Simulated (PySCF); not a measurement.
These are PBE-D3(BJ)/def2-TZVP // PBE-D3(BJ)/def2-SVP in PySCF 2.14.0 values and carry that method's errors. Isolated molecules, 0 K electronic values unless said otherwise. One relaxed conformer stands for a flexible species; it need not be the lowest. 

Reference species: [Zn(NH2)2] (neutral, multiplicity 1).

The HOMO comes out as -5.53 eV and the coordination number comes out as 2. The mean distance from the central atom to its bonded neighbours is 1.830 Å.

Changed species: [Zn(N(CH3)2)2] (2 of 2 NH2 replaced by N(CH3)2; the reference has 0 of 2 NH2 replaced by N(CH3)2).

Task: What does the change do to the HOMO, coordination number and mean distance from the central atom to its bonded neighbours?

Result: the HOMO rises by 1.02 eV, to -4.51 eV; the coordination number is nearly the same; the mean distance from the central atom to its bonded neighbours decreases by 0.016 Å, to 1.814 Å.
